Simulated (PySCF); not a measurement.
Isomers of C6H13O2P, mass 148.065 u with the commonest isotopes. Level of theory: PBE0/pcSseg-1 in PySCF (dipole) on a GFN2-xTB geometry, gas phase. One conformer each, none proved a minimum here; rigid rotors.

Question: Order these by rotational constant B, smallest first.
A. `[CH3:1][P@:2](=[O:3])([OH:4])[CH:5]1[CH2:6][CH2:7][CH2:8][CH2:9]1` with C1–P2–O4–H 125°, C1–P2–C5–C6 176°, P2–C5–C6–C7 152°, C5–C6–C7–C8 -42°, C6–C7–C8–C9 35°, C7–C8–C9–C5 -14°
B. `[CH2:1]=[C:2]([CH3:3])[P@H:4](=[O:5])[CH2:6][CH2:7][CH2:8][OH:9]` with C1–C2–P4–O5 4°, C2–P4–C6–C7 161°, P4–C6–C7–C8 66°, C6–C7–C8–O9 -52°, C7–C8–O9–H -66°
C. `[CH3:1][O:2][C@@H:3]1[CH2:4][P@:5]([CH3:6])(=[O:7])[C@H:8]1[CH3:9]` with C1–O2–C3–C4 -73°, O2–C3–C4–P5 -135°, C3–C4–P5–C6 -93°, C4–P5–C8–C9 -137°, O2–C3–C8–P5 138°

Answer: B (850.7 MHz), C (926.6 MHz), A (949.2 MHz).

Question: Order these by rotational constant A, largest first.
A. `[CH3:1][O:2][C:3](=[O:4])[P:5]([CH3:6])[CH:7]([CH3:8])[CH3:9]` with C1–O2–C3–O4 1°, O2–C3–P5–C6 -45°, C3–P5–C7–C8 63°
B. `[CH2:1]=[C:2]([CH3:3])[P@H:4](=[O:5])[CH2:6][CH2:7][CH2:8][OH:9]` with C1–C2–P4–O5 4°, C2–P4–C6–C7 161°, P4–C6–C7–C8 66°, C6–C7–C8–O9 -52°, C7–C8–O9–H -66°
C. `[CH3:1][P@:2](=[O:3])([OH:4])[CH:5]1[CH2:6][CH2:7][CH2:8][CH2:9]1` with C1–P2–O4–H 125°, C1–P2–C5–C6 176°, P2–C5–C6–C7 152°, C5–C6–C7–C8 -42°, C6–C7–C8–C9 35°, C7–C8–C9–C5 -14°
D. `[CH3:1][O:2][C@@H:3]1[CH2:4][CH2:5][CH2:6][P@H:7](=[O:8])[CH2:9]1` with C1–O2–C3–C4 -165°, O2–C3–C4–C5 171°, C3–C4–C5–C6 67°, C4–C5–C6–P7 -58°, C5–C6–P7–O8 174°

Answer: B (2627 MHz), C (2545 MHz), A (2450 MHz), D (2239 MHz).

Question: Order these by rotational constant C, largest first.
A. `[CH2:1]=[C:2]([CH3:3])[P@H:4](=[O:5])[CH2:6][CH2:7][CH2:8][OH:9]` with C1–C2–P4–O5 4°, C2–P4–C6–C7 161°, P4–C6–C7–C8 66°, C6–C7–C8–O9 -52°, C7–C8–O9–H -66°
B. `[CH3:1][O:2][CH2:3][P@:4]([CH3:5])(=[O:6])[CH:7]1[CH2:8][CH2:9]1` with C1–O2–C3–P4 74°, O2–C3–P4–C5 52°, C3–P4–C7–C8 160°
C. `[CH3:1][P@:2](=[O:3])([OH:4])[CH:5]1[CH2:6][CH2:7][CH2:8][CH2:9]1` with C1–P2–O4–H 125°, C1–P2–C5–C6 176°, P2–C5–C6–C7 152°, C5–C6–C7–C8 -42°, C6–C7–C8–C9 35°, C7–C8–C9–C5 -14°
D. `[CH3:1][O:2][C@@H:3]1[CH2:4][CH2:5][CH2:6][P@H:7](=[O:8])[CH2:9]1` with C1–O2–C3–C4 -165°, O2–C3–C4–C5 171°, C3–C4–C5–C6 67°, C4–C5–C6–P7 -58°, C5–C6–P7–O8 174°

Answer: C (854.3 MHz), B (821.9 MHz), A (773.6 MHz), D (709.4 MHz).

| SMILES | point group | Ia (u·Å²) | Ib (u·Å²) | Ic (u·Å²) | κ | μa (D) | μb (D) | μc (D) |
| --- | --- | --- | --- | --- | --- | --- | --- | --- |
| C[P@](=O)(O)C1CCCC1 | C1 | 198.58 | 532.45 | 591.55 | -0.89 | 0.70 | 0.41 | 2.35 |
| CO[C@@H]1CCC[P@H](=O)C1 | C1 | 225.68 | 533.89 | 712.42 | -0.69 | 2.76 | 2.28 | 1.69 |
| C=C(C)[P@H](=O)CCCO | C1 | 192.36 | 594.06 | 653.31 | -0.92 | 0.13 | 3.33 | 0.52 |
| COC[P@](C)(=O)C1CC1 | C1 | 194.13 | 583.36 | 614.92 | -0.95 | 0.91 | 0.09 | 2.65 |
| CO[C@@H]1C[P@](C)(=O)[C@H]1C | C1 | 227.46 | 545.44 | 623.32 | -0.84 | 2.45 | 1.07 | 3.86 |
| COC(=O)P(C)C(C)C | C1 | 206.27 | 586.98 | 655.33 | -0.89 | 0.46 | 1.21 | 1.61 |

Run times: 6 timed runs behind this (PBE0/pcSseg-1 NMR shielding; inputs of 22 atoms) needed 45 s to 2.4 min of wall time each (median 63 s), on one thread of various Arm Neoverse and Intel Xeon processors (where recorded). Some hosts were shared with other jobs.
